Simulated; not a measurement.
# Reading a saddle point

A first-order saddle point of GeH$_{3}$SF, singlet, PBE0-D4/def2-TZVP, with one imaginary mode of 439i cm⁻¹:

Ge1  (-0.606, 0.057, 0.208)
F2  (1.414, -0.225, 0.334)
S3  (-0.192, 0.231, -1.836)
H4  (1.240, -0.085, -0.712)
H5  (-0.762, 1.266, 1.143)
H6  (-1.095, -1.243, 0.863)
(Å)

Computed with an electronic-structure code (basis: def2-TZVPP and def2-QZVPP); correlated methods freeze the cores. Filled d shells of the heavier atoms are correlated. The def2 sets are not built for correlating such inner shells, so the correlated values are less sure here. Extrapolation: Hartree–Fock as exp(−7.88 √X), correlation as X^−2.97.

Question: Which contacts change along the imaginary mode, and what lies on either side? (Judge from chemistry; the calculation decides.)

Answer: The calculation gives: The step is GeH₃SF ([F][GeH2][SH]) → GeH₂S ([S][GeH2]) + HF, with the molecules in contact on both sides. Shortening one way: F2–H4; lengthening the same way: Ge1–F2, S3–H4.
```
  pair  one side (Å)  saddle (Å)  other side (Å)
 F2–H4          3.43        1.07            0.95
Ge1–F2          1.74        2.04            2.35
 S3–H4          1.34        1.85            2.33
```

Question: Which side is lower, and how far does the saddle lie above each? (Judge from chemistry; the value comes from the calculation.)

Answer: The calculation gives: The side with Ge1–F2, S3–H4 short is lower by 1.567 eV; the saddle lies 1.703 eV above it and 0.136 eV above the other (CCSD(T) at an estimated basis limit (MP2 extrapolated from triple and quadruple zeta, plus CCSD(T) − MP2 in triple zeta); electronic energies).

T1 diagnostic: at most 0.016.

Labels in which every atom is bracketed show which atoms are joined, not bond orders.

For scale, one of the runs: CCSD(T)/def2-TZVPP, 163 basis functions, launched by `dft run in.yaml --threads 2 --pin off --events-out ev --progress --plain --max-ram 4352MiB`. Time: 43 s of wall clock on 2 CPU threads of an Arm Neoverse V2; the host was shared. Peak host memory: 1.2 GiB.
